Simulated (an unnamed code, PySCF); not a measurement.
tert-butanol (C4H10O), SMILES CC(C)(C)O.

Coordinates come from a PBE0-D3(BJ)/def2-SVP optimisation. One conformer was computed; it need not be the lowest.

Vertical ionisation energy (IE) and electron affinity (EA) in eV. Rows of orbital energies are one-electron estimates. Where ΔSCF, EOM or ADC give a negative EA the extra electron is unbound and the value depends on the basis.

| level | IE | EA |
|---|---|---|
| −ε(HOMO), −ε(LUMO), r2SCAN/def2-TZVP (PySCF) | 6.44 | -0.69 |
| −ε(HOMO), −ε(LUMO), PBE/def2-TZVP (PySCF) | 6.10 | 0.01 |
| ΔSCF, PBE0/def2-TZVPD (unnamed code), final states of multiplicity 2 and 2 | 10.00 | -1.06 |
| ΔSCF, PBE/def2-TZVPD (unnamed code), final states of multiplicity 2 and 2 | 9.71 | -0.89 |

Q: What vertical singlet–triplet gap does ΔSCF give with PBE0/def2-TZVPD (unnamed code) and with PBE/def2-TZVPD (unnamed code)? (Estimate from the structure and the level; the computed values follow.)

A: 6.51 and 6.17 eV (triplet above singlet where positive).
